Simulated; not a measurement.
The input:
Input:
```yaml
crystal:
  periodic: [false, false, false]
  atoms:
    - {symbol: C, position_ang: [1.11701280, -0.45538201, 0.16584940]}
    - {symbol: C, position_ang: [0.08054857, 0.68537464, 0.06351505]}
    - {symbol: O, position_ang: [-1.26679294, 0.00053142, -0.21741353]}
    - {symbol: H, position_ang: [-1.54067912, -0.29799928, 0.65522787]}
    - {symbol: H, position_ang: [0.27418481, 1.16455386, -0.94448532]}
    - {symbol: H, position_ang: [2.12245125, -0.01877928, 0.23543440]}
    - {symbol: H, position_ang: [0.95379974, -1.03911597, 1.08571755]}
    - {symbol: H, position_ang: [1.13921864, -1.19286638, -0.66877288]}
basis:
  gaussian:
    orbitals: def2-SVP
hamiltonian:
  xc: pbe0
total_charge: -1
magnetization: {spin_polarized: false}
correlation: {method: ccsd}
```

What does this run give for the coupled-cluster correlation energy (without the perturbative part), T1 diagnostic, number of basis functions, total energy?


| Item | Value |
|---|---|
| coupled-cluster correlation energy (without the perturbative part) | -0.5300 Eh |
| T1 diagnostic | 0.009 |
| number of basis functions | 67 |
| total energy | -153.7726 Eh |

A gas-phase anion may not be bound at this level; its values then depend on the basis.
